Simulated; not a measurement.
Reactions of C3H8Si (`[SiH3]C1CC1`).

Gas-phase electronic energies from the program, PBE0-D4/def2-TZVP geometries. CCSD(T)/CBS is the MP2 limit (def2-TZVPP, def2-QZVPP) plus CCSD(T) − MP2 in def2-TZVPP, frozen cores. This one scheme is used for every species. Functionals use def2-TZVPP. Open shells (•) are unrestricted, without spin–orbit coupling. For Br, Mg outer-core shells are correlated without core-valence functions, which leaves a few kJ/mol of doubt a bond. Scalar relativity is left out up to krypton. One conformer a species, not always the lowest.

```json
{"reaction": "`[SiH3]C1CC1` + `O[BH][AlH2]` → `[AlH2][BH]O[SiH3]` + `C1CC1`", "PBE-D4 (kcal/mol)": "-15.8", "r2SCAN-D4 (kcal/mol)": "-18.4"}
{"reaction": "`[SiH3]C1CC1` + `B1CN1` → `[SiH3]C1BN1` + `C1CC1`", "PBE-D4 (kcal/mol)": "1.2", "r2SCAN-D4 (kcal/mol)": "1.3"}
{"reaction": "`[SiH3]C1CC1` + `OC(O)Br` → `OC([SiH3])Br` + `OC1CC1`", "PBE-D4 (kcal/mol)": "10.7", "r2SCAN-D4 (kcal/mol)": "11.5"}
{"reaction": "`[SiH3]C1CC1` → `CC[Si]C`", "PBE-D4 (kcal/mol)": "8.3", "r2SCAN-D4 (kcal/mol)": "11.5"}
{"reaction": "`[SiH3]C1CC1` + `OC(O)F` → `OC(O)(F)[SiH3]` + `C1CC1`", "PBE-D4 (kcal/mol)": "7.1", "r2SCAN-D4 (kcal/mol)": "7.7"}
{"reaction": "`[SiH3]C1CC1` → `C=CC[SiH3]`", "PBE-D4 (kcal/mol)": "-4.1", "r2SCAN-D4 (kcal/mol)": "-4.2"}
{"reaction": "`[SiH3]C1CC1` → `[CH]1CC1`• + `[SiH3]`•", "PBE-D4 (kcal/mol)": "93.8", "r2SCAN-D4 (kcal/mol)": "90.3"}
{"reaction": "`[SiH3]C1CC1` → `CC1C[SiH2]1`", "PBE-D4 (kcal/mol)": "2.2", "r2SCAN-D4 (kcal/mol)": "2.9"}
{"reaction": "`[SiH3]C1CC1` + `O=C[SiH2][SiH3]` → `O=C[SiH2][SiH2][SiH3]` + `C1CC1`", "PBE-D4 (kcal/mol)": "-5.0", "r2SCAN-D4 (kcal/mol)": "-3.4"}
{"reaction": "`[SiH3]C1CC1` + `[OH][Mg][F]` → `[F][Mg][O][SiH3]` + `C1CC1`", "PBE-D4 (kcal/mol)": "-25.1", "r2SCAN-D4 (kcal/mol)": "-28.2"}
```

Q: Give the CCSD(T)/CBS values in the same order. (Best estimate.)

A: Computed: -18.8, 1.7, 10.9, 8.3, 8.6, -6.0, 99.6, 3.6, -2.4, -28.5 kcal/mol.

Largest T1 diagnostic: 0.016, for `O=C[SiH2][SiH3]`.

Wall-clock times of runs on species here (4 to 13 atoms): PBE0-D4/def2-TZVPP single point (20 runs), 0.6 to 5.5 s each; r2SCAN-D4/def2-TZVPP single point (20 runs), 1.1 to 8 s each; PBE0-D4/def2-TZVP relaxation (20 runs), 2 s to 2.4 min each; PBE0-D4/def2-TZVP vibrational analysis (18 runs), 8 s to 3.8 min each. They ran on 2 to 4 threads of various AMD EPYC, Arm Neoverse and Intel Xeon processors (where recorded). Some hosts were shared, so the times are rough. The program was a development build.
